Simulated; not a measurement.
The numbers below are computed, except where a source is named.
Fm20+, configuration [Hg].

Level of theory: scalar-relativistic Kohn-Sham, Wu-Cohen GGA, spin-polarised, spherical densities, finite nucleus; Fermi nuclear charge, rms radius 5.89 fm (estimated from 0.836 A^(1/3) + 0.57 fm) (a radial shooting solver on a logarithmic mesh with Libxc functionals).

Energy parts (hartree):
| part | energy |
|---|---|
| total | -34562.7100 |
| kinetic | 42257.7099 |
| electron-nucleus | -87616.7364 |
| Hartree | 11325.9171 |
| exchange-correlation | -529.6006 |

Orbitals (lengths in bohr, moments of r in powers of bohr; r(max) is where P^2 peaks; r(90%) holds 90 % of the orbital's charge):
\begin{tabular}{lrrrrrr}
orbital & occ. & eigenvalue (hartree) & r(90%) & r(max) & <r^4> & <1/r> \\ \hline
1s & 2 & -5255.341 & 0.0225 & 0.006921 & 1.240e-07 & 143.7 \\
2s & 2 & -1029.128 & 0.0790 & 0.04226 & 0.00001624 & 33.94 \\
2p & 6 & -830.7276 & 0.0789 & 0.03708 & 0.00001625 & 26.91 \\
3s & 2 & -279.1332 & 0.191 & 0.1204 & 0.0005706 & 12.40 \\
3p & 6 & -225.0790 & 0.204 & 0.1253 & 0.0007299 & 10.46 \\
3d & 10 & -184.0348 & 0.193 & 0.1029 & 0.0005709 & 9.594 \\
4s & 2 & -86.52977 & 0.399 & 0.2667 & 0.01098 & 5.447 \\
4p & 6 & -68.88372 & 0.438 & 0.2891 & 0.01592 & 4.679 \\
4d & 10 & -53.22629 & 0.462 & 0.2913 & 0.01940 & 4.224 \\
4f & 14 & -37.45308 & 0.463 & 0.2485 & 0.01922 & 3.892 \\
5s & 2 & -32.05174 & 0.780 & 0.5385 & 0.1641 & 2.571 \\
5p & 6 & -26.16109 & 0.875 & 0.5991 & 0.2583 & 2.219 \\
5d & 10 & -20.46901 & 0.983 & 0.6563 & 0.4045 & 1.938 \\
6s & 2 & -15.65355 & 1.40 & 1.013 & 1.755 & 1.358 \\
\end{tabular}

The highest occupied level is 6s at -425.95 eV. For comparison, the ionisation energy in NIST's Atomic Spectra Database is 430 eV (theoretical). In exact Kohn-Sham theory the highest level is minus the ionisation energy, but local and semilocal functionals leave it too shallow, through self-interaction and a potential that decays too fast; potentials with the right tail come closer. Summed over all electrons, <r^2> = 14.72 bohr^2, which gives a Langevin (diamagnetic) susceptibility term of -11.7 x 10^-6 cm^3/mol.

Beside tabulated values, note that scalar-relativistic runs lack spin-orbit coupling.

The calculation behind this took 0.28 s of wall time on one thread (processor not recorded).
